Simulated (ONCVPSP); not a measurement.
# Configuration tests for Cf (Z = 98) (ONCV)

californium, optimised norm-conserving Vanderbilt (ONCV), made with ONCVPSP 4.0.1 (PBE, scalar-relativistic). Core [Xe] 4f14 5d10, reference 5f9 6s2 6p6 6d1 7s2. Waves: 6s+7s: rc 2.35 bohr, ncon 4, nbas 9, qcut 6.4 1/bohr, 3 projectors, debl 0.6 Ha; 6p: rc 1.80 bohr, ncon 3, nbas 7, qcut 4.6 1/bohr, 2 projectors, debl 4 Ha; 6d: rc 4.00 bohr, ncon 4, nbas 8, qcut 4.6 1/bohr, 2 projectors, debl 1.6 Ha; 5f: rc 0.95 bohr, ncon 4, nbas 8, qcut 10.7 1/bohr, 2 projectors, debl 2.5 Ha. Local part: polynomial inside 0.70 bohr (lpopt 5, dvloc0 6 Ha). Core correction: Teter function, fcfact 6, rcfact 1.45.

Energies are relative to the spin-unpolarised reference configuration 5f9 6s2 6p6 6d1 7s2; without spin polarisation the order of configurations can differ from experiment.

(1) Give the all-electron excitation energy and the error of the potential for: 5f10 6s2 6p6 6d0 7s2; 5f10 6s2 6p6 6d0 7s1; 5f10 6s2 6p6 6d0 7s0; 5f10 6s2 6p6 6d0 7s0 7p1.

Note: ghosts flagged at negative energy: s at -796.2 eV, p at -373.8 eV, d at -367.1 eV; GHOST(+) flagged for s at 132.6 eV. A true bound ghost makes a file unfit for plane-wave use.

Results:

(1)

```
   valence configuration  charge  ΔE all-electron (eV)  error AE − PS (meV)
    5f10 6s2 6p6 6d0 7s2       0                -4.962                 -107
    5f10 6s2 6p6 6d0 7s1      +1                 1.632                 -107
    5f10 6s2 6p6 6d0 7s0      +2                13.960                 -105
5f10 6s2 6p6 6d0 7s0 7p1      +1                 5.934                  -99
```

Timing: the ONCVPSP run behind this needed 7.8 s (wall time) on one thread (processor not recorded).
